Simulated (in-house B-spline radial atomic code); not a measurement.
**Ionising Cf³⁺ with different functionals**

Computed with a radial B-spline atomic code at the basis-set limit: scalar-relativistic (spin-free X2C) Hamiltonian, Fermi nucleus of rms radius 5.84348 fm, spin-polarised at highest spin, spherical fractional occupations for the functionals, the average over the highest-spin determinants for Hartree-Fock. The ionisation energy is the difference of two self-consistent energies, [Rn] 5f9 → [Rn] 5f8, without Breit or QED terms; ε is the level of the shell that loses the electron (its least bound occupied spin orbital). There is no spin-orbit coupling in this Hamiltonian.

Hybrids are left out here: with spherical fractional occupations of an open shell their exact exchange keeps a self-interaction that integer-occupation calculations don't have.

```json
{"method": "Hartree-Fock", "rung": "Hartree-Fock", "ΔSCF (eV)": "34.52", "-ε(5f) (eV)": "37.32"}
{"method": "LDA VWN5", "rung": "LDA", "ΔSCF (eV)": "39.02", "-ε(5f) (eV)": "31.34"}
{"method": "LDA PW92", "rung": "LDA", "ΔSCF (eV)": "39.02", "-ε(5f) (eV)": "31.34"}
{"method": "LDA exchange-only", "rung": "LDA", "ΔSCF (eV)": "37.01", "-ε(5f) (eV)": "29.41"}
{"method": "PBE", "rung": "GGA", "ΔSCF (eV)": "38.60", "-ε(5f) (eV)": "30.95"}
{"method": "PBEsol", "rung": "GGA", "ΔSCF (eV)": "38.68", "-ε(5f) (eV)": "31.02"}
{"method": "BLYP", "rung": "GGA", "ΔSCF (eV)": "38.43", "-ε(5f) (eV)": "30.78"}
{"method": "RPBE", "rung": "GGA", "ΔSCF (eV)": "38.53", "-ε(5f) (eV)": "30.88"}
{"method": "PW91", "rung": "GGA", "ΔSCF (eV)": "38.70", "-ε(5f) (eV)": "31.04"}
{"method": "BP86", "rung": "GGA", "ΔSCF (eV)": "38.75", "-ε(5f) (eV)": "31.08"}
{"method": "AM05", "rung": "GGA", "ΔSCF (eV)": "38.74", "-ε(5f) (eV)": "31.06"}
{"method": "OLYP", "rung": "GGA", "ΔSCF (eV)": "38.83", "-ε(5f) (eV)": "31.14"}
{"method": "TPSS", "rung": "meta-GGA", "ΔSCF (eV)": "38.29", "-ε(5f) (eV)": "30.66"}
{"method": "SCAN", "rung": "meta-GGA", "ΔSCF (eV)": "38.22", "-ε(5f) (eV)": "30.68"}
{"method": "r2SCAN", "rung": "meta-GGA", "ΔSCF (eV)": "37.74", "-ε(5f) (eV)": "30.18"}
{"method": "M06-L", "rung": "meta-GGA", "ΔSCF (eV)": "37.60", "-ε(5f) (eV)": "30.00"}
{"method": "revTPSS", "rung": "meta-GGA", "ΔSCF (eV)": "38.32", "-ε(5f) (eV)": "30.68"}
```

Q: How do they compare with the NIST value?

A: NIST lists 37.7 eV ± 0.4 (semi-empirical, ground level to ground level). Errors run from -3.18 to +1.32 eV; r2SCAN is closest (+0.04 eV), though others lie within the uncertainty of it, and part of that can be cancellation, since the calculations leave out spin-orbit coupling, Breit-QED terms, multiplet and fine-structure energies. Hartree-Fock also lacks correlation.

Time and hardware: 17 timed runs behind this took 0.38 to 3.2 s of wall time each (median 0.43 s), on one thread (processor not recorded).
